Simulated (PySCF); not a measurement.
Intended: Cu (SMILES [Cu+]), charge +1, singlet, HF/cc-pVDZ (PySCF).

The PySCF input:
```python
from pyscf import gto, scf

mol = gto.M(
    atom='''
Cu    0.000000    0.000000    0.000000
''',
    basis='cc-pvdz',
    charge=1,
    spin=0,
    verbose=4,
)

mf = scf.RHF(mol)
mf.max_cycle = 4
mf.kernel()
```

It wrote (shortened):

```

[INPUT] verbose = 4
[INPUT] num. atoms = 1
[INPUT] num. electrons = 28
[INPUT] charge = 1
[INPUT] spin (= nelec alpha-beta = 2S) = 0
[INPUT] symmetry False subgroup None
[INPUT] Mole.unit = angstrom
[INPUT] Symbol           X                Y                Z      unit          X                Y                Z       unit  Magmom
[INPUT]  1 Cu     0.000000000000   0.000000000000   0.000000000000 AA    0.000000000000   0.000000000000   0.000000000000 Bohr   0.0

nuclear repulsion = 0
number of shells = 7
number of NR pGTOs = 122
number of NR cGTOs = 43
basis = cc-pvdz
ecp = {}

******** <class 'pyscf.scf.hf.RHF'> ********
method = RHF
initial guess = minao
damping factor = 0
level_shift factor = 0
DIIS = <class 'pyscf.scf.diis.CDIIS'>
diis_start_cycle = 1
diis_space = 8
diis_damp = 0
SCF conv_tol = 1e-09
SCF conv_tol_grad = None
SCF max_cycles = 4
direct_scf = True
direct_scf_tol = 1e-13
Set gradient conv threshold to 3.16228e-05
Initial guess from minao.
init E= -1638.53470240887
  HOMO = -0.381039858817275  LUMO = -0.095630008250482  gap/eV = 7.76640
cycle= 1 E= -1638.67225277859  delta_E= -0.138  |g|= 0.764  |ddm|= 0.865
  HOMO = -0.995093904480956  LUMO = -0.253050569075922  gap/eV = 20.19203
cycle= 2 E= -1638.65309229953  delta_E= 0.0192  |g|=    1  |ddm|= 0.738
  HOMO = -0.828722757968785  LUMO = -0.23760128425287  gap/eV = 16.08523
cycle= 3 E= -1638.72561895808  delta_E= -0.0725  |g|= 0.0647  |ddm|= 0.436
  HOMO = -0.809366536410814  LUMO = -0.233410964453536  gap/eV = 15.67255
cycle= 4 E= -1638.72590167145  delta_E= -0.000283  |g|= 0.00307  |ddm|= 0.0375
SCF not converged.
SCF energy = -1638.72590167145
```

**Question.** Diagnose this run.

**Answer.** max_cycle is too small for the SCF. The run doesn't converge: `SCF not converged.`. Mend: leave the default of 50.
```diff
 mf = scf.RHF(mol)
-mf.max_cycle = 4
 mf.kernel()
```
The mended run converges to -1638.72590 Eh.
